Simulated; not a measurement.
The numbers below are computed, except where a source is named.
Kinetic energies: the exact non-interacting value of the Kohn-Sham orbitals and orbital-free approximations, as 100 (|E| - |E exact|)/|E exact|, negative where the magnitude is too small. Species: Ca+ [Ar] 4s1; Bk95+ [He]. Code: a radial shooting solver on a logarithmic mesh with Libxc functionals. Model: non-relativistic Kohn-Sham, exchange-only PBE, spin-polarised, spherical densities, point nucleus. Every spin shell is full or empty, so the densities are truly spherical. Functionals are evaluated on that one density, not self-consistently.

functional           Ca+    Bk95+
exact (hartree)  676.377  9347.23
Thomas-Fermi       -6.95    -8.25
TF + vW           +49.74   +91.75
TF + vW/5          +4.39   +11.75
APBEK              +0.20    +2.18
Perdew 92          -0.63    +2.88
Thakkar            -0.21    +2.54
Pearson            -1.41    -2.24
LKT               +27.95   +62.76
PG1               +22.45   +55.45
DePristo-Kress     +0.02    +3.07
Ernzerhof          -0.12    +6.83

Of two timed runs behind this, the shorter took 0.1 s of wall time and the longer 0.21 s, on one thread (processor not recorded).
